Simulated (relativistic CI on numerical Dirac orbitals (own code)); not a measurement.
## Electric-dipole transitions in Rn69+

These numbers are calculated, not measured: Dirac-Coulomb-Breit CI, orbitals from a KLI potential per configuration, QED by a radiative potential, unscaled Slater integrals (own radial code, finite nucleus).

CI space (outside the closed core [Ne]): 3s²3p⁵, 3s²3p⁴3d, 3s3p⁶, 3s3p⁵3d, 3s3p⁴3d², 3p⁶3d, 3s²3p³3d4p, 3s²3p⁴4s, 3s3p⁴3d4s, 3p⁶4s, 3s²3p⁴4p, 3p⁶4p, 3s²3p³3d², 3s²3p²3d³, 3s3p³3d³, 3s²3p²3d²4s, 3s²3p²3d²4p. Double excitations out of closed p, d and f shells are left out; levels of such configurations are missing from the list, as are those of other unlisted configurations, and high levels can miss mixing partners.

| λ vac (Å) | Lower | Upper | A (s⁻¹) | gf | Branching (%) |
| --- | --- | --- | --- | --- | --- |
| 11.256 | 3s²3p³3d² ²G°7/2 [16] | 3s²3p²3d³ ²F5/2 [195] | 1.93e+13 | 2.20e+00 | 72.0 |
| 11.381 | 3s²3p⁴3d ²F7/2 [5] | 3s²3p³3d² ²D°5/2 [93] | 2.05e+13 | 2.39e+00 | 86.6 |
| 11.389 | 3s²3p⁴3d ²D3/2 [2] | 3s²3p³3d² ⁴P°1/2 [91] | 2.10e+13 | 8.17e-01 | 89.5 |
| 11.416 | 3s²3p⁴3d ⁴F9/2 [8] | 3s²3p³3d² ⁴D°7/2 [141] | 1.94e+13 | 3.03e+00 | 98.8 |
| 11.429 | 3s²3p⁴3d ²D3/2 [6] | 3s²3p³3d² ²D°3/2 [96] | 2.08e+13 | 1.63e+00 | 87.2 |
| 11.429 | 3s²3p⁴3d ⁴D5/2 [3] | 3s²3p³3d² ⁴D°3/2 [92] | 1.67e+13 | 1.31e+00 | 81.7 |
| 11.436 | 3s²3p⁴3d ²D5/2 [12] | 3s²3p³3d² ²P°3/2 [157] | 1.96e+13 | 1.54e+00 | 86.0 |
| 11.443 | 3s²3p⁴3d ²F7/2 [7] | 3s²3p³3d² ²D°5/2 [139] | 7.66e+12 | 9.02e-01 | 82.4 |
| 11.453 | 3s²3p⁴3d ²P3/2 [11] | 3s²3p³3d² ²D°5/2 [155] | 6.74e+12 | 7.96e-01 | 40.7 |
| 11.486 | 3s²3p⁴3d ²F7/2 [7] | 3s²3p³3d² ²F°5/2 [135] | 9.93e+12 | 1.18e+00 | 87.7 |
| 11.508 | 3s²3p⁴3d ⁴D5/2 [3] | 3s²3p³3d² ²D°5/2 [89] | 9.00e+12 | 1.07e+00 | 73.4 |
| 11.510 | 3s²3p³3d² ²P°3/2 [17] | 3s²3p²3d³ ²D3/2 [199] | 1.29e+13 | 1.02e+00 | 49.7 |
| 11.511 | 3s²3p⁴3d ²P3/2 [11] | 3s²3p³3d² ²P°3/2 [152] | 1.33e+13 | 1.05e+00 | 79.5 |
| 11.520 | 3s²3p⁴3d ²F7/2 [5] | 3s²3p³3d² ²F°7/2 [90] | 1.67e+13 | 2.66e+00 | 89.3 |
| 11.522 | 3s²3p⁴3d ²D5/2 [12] | 3s²3p³3d² ²F°7/2 [153] | 1.20e+13 | 1.91e+00 | 74.8 |
| 11.527 | 3s²3p⁵ ²P°3/2 [1] | 3s²3p⁴3d ²P1/2 [51] | 2.32e+13 | 9.26e-01 | 100.0 |
| 11.527 | 3s²3p⁴3d ²D5/2 [10] | 3s²3p³3d² ²P°3/2 [148] | 1.08e+13 | 8.62e-01 | 93.6 |
| 11.545 | 3s²3p⁴3d ⁴F9/2 [8] | 3s²3p³3d² ²G°9/2 [131] | 5.49e+12 | 1.10e+00 | 75.2 |
| 11.551 | 3s²3p⁴3d ²F7/2 [7] | 3s²3p³3d² ²F°7/2 [130] | 5.51e+12 | 8.81e-01 | 86.9 |
| 11.604 | 3s²3p⁴3d ²D5/2 [10] | 3s²3p³3d² ²F°5/2 [146] | 1.27e+13 | 1.53e+00 | 83.0 |
| 11.606 | 3s²3p⁴3d ²D5/2 [10] | 3s²3p³3d² ²F°7/2 [145] | 1.06e+13 | 1.71e+00 | 91.1 |
| 11.629 | 3s²3p⁴3d ²F7/2 [7] | 3s²3p³3d² ²G°7/2 [129] | 7.98e+12 | 1.29e+00 | 89.1 |
| 11.653 | 3s²3p⁵ ²P°3/2 [1] | 3s²3p⁴3d ²P3/2 [50] | 1.02e+13 | 8.30e-01 | 99.9 |
| 11.677 | 3s²3p⁴3d ⁴F9/2 [8] | 3s²3p³3d² ⁴G°11/2 [126] | 8.99e+12 | 2.20e+00 | 99.9 |
| 11.681 | 3s²3p⁴3d ⁴F9/2 [8] | 3s²3p³3d² ²G°9/2 [125] | 7.98e+12 | 1.63e+00 | 99.6 |
| 11.690 | 3s²3p⁴3d ²F7/2 [7] | 3s²3p³3d² ⁴F°9/2 [123] | 7.94e+12 | 1.63e+00 | 95.4 |
| 11.700 | 3s²3p⁵ ²P°3/2 [1] | 3s²3p⁴3d ²D5/2 [49] | 9.91e+12 | 1.22e+00 | 99.9 |
| 11.700 | 3s²3p³3d² ²G°7/2 [16] | 3s²3p²3d³ ²G7/2 [177] | 1.48e+13 | 2.42e+00 | 98.2 |
| 11.761 | 3s²3p³3d² ⁴F°5/2 [14] | 3s²3p²3d³ ⁴F5/2 [172] | 9.27e+12 | 1.15e+00 | 82.7 |
| 12.019 | 3s²3p⁴3d ⁴P1/2 [4] | 3s3p⁵3d ²P°1/2 [86] | 1.09e+13 | 4.70e-01 | 66.6 |
| 12.044 | 3s²3p⁴3d ²D3/2 [2] | 3s²3p³3d² ⁶F°3/2 [83] | 4.94e+12 | 4.29e-01 | 51.4 |
| 12.086 | 3s²3p⁴3d ²F7/2 [5] | 3s²3p³3d² ²H°9/2 [85] | 2.34e+12 | 5.12e-01 | 99.7 |
| 12.089 | 3s²3p⁴3d ²D3/2 [2] | 3s²3p³3d² ⁴G°5/2 [81] | 3.37e+12 | 4.42e-01 | 69.9 |
| 12.141 | 3s²3p⁴3d ⁴D5/2 [3] | 3s²3p³3d² ⁴H°7/2 [84] | 3.57e+12 | 6.31e-01 | 87.2 |
| 12.390 | 3s²3p³3d² ⁴F°5/2 [14] | 3s3p⁴3d² ²G7/2 [159] | 4.70e+12 | 8.65e-01 | 44.9 |
| 12.408 | 3s²3p³3d² ²G°7/2 [16] | 3s3p⁴3d² ²G7/2 [159] | 5.59e+12 | 1.03e+00 | 53.4 |
| 12.762 | 3s²3p⁴3d ⁴D5/2 [3] | 3s3p⁵3d ⁴D°5/2 [71] | 3.15e+12 | 4.61e-01 | 62.3 |
| 12.846 | 3s²3p⁴3d ²F7/2 [5] | 3s3p⁵3d ²F°7/2 [70] | 2.74e+12 | 5.43e-01 | 71.1 |
| 12.980 | 3s²3p⁴3d ⁴F9/2 [8] | 3s3p⁵3d ⁴F°9/2 [95] | 2.76e+12 | 6.97e-01 | 80.6 |
| 24.686 | 3s²3p⁴3d ²F7/2 [5] | 3s²3p³3d² ²G°9/2 [30] | 1.35e+12 | 1.23e+00 | 98.9 |
| 24.862 | 3s²3p⁵ ²P°3/2 [1] | 3s²3p⁴3d ²D5/2 [12] | 1.47e+12 | 8.18e-01 | 100.0 |
| 24.968 | 3s²3p⁴3d ⁴D5/2 [3] | 3s²3p³3d² ²G°7/2 [27] | 1.11e+12 | 8.33e-01 | 94.3 |
| 25.113 | 3s²3p⁵ ²P°3/2 [1] | 3s²3p⁴3d ²P3/2 [11] | 1.06e+12 | 3.99e-01 | 100.0 |
| 25.161 | 3s²3p⁴3d ⁴F9/2 [8] | 3s²3p³3d² ⁴F°9/2 [38] | 7.27e+11 | 6.90e-01 | 59.3 |
| 25.891 | 3s²3p⁴3d ²D5/2 [12] | 3s²3p³3d² ²F°7/2 [41] | 1.46e+12 | 1.17e+00 | 69.9 |

Terms are leading LS components. Brackets give the number of a level in order of energy, since labels repeat. The list gives strong lines, with weight on those to low levels, without lines whose two gauges differ by over a factor of 2.5, among the lowest 200 of 2504 levels, so that lines to higher ones, which can be the strongest, are missing. Levels whose partners in the same complex of configurations lie outside the list can be far off, and so can their lines. Rates are taken at the computed energies, electric ones in the length gauge.

At this charge energies of transitions that change n are usually good to better than 1 %, and those within a shell (Δn = 0) to a few per cent.

**Question.** From the table, what is the radiative lifetime of 3s3p⁴3d² ²G7/2?

**Answer.** The listed rates from this level add up to about 1.03e+13 s⁻¹, 98 % of its decay; with all channels τ = 9.55e-14 s.

LS names give the leading component of a level, which can be under half, so a name can repeat, a term be missing and a line seem to break the LS rules.

Cost: the calculation behind this took 1.4 s of wall time on one thread of Arm Neoverse V1. The host was shared with other jobs.
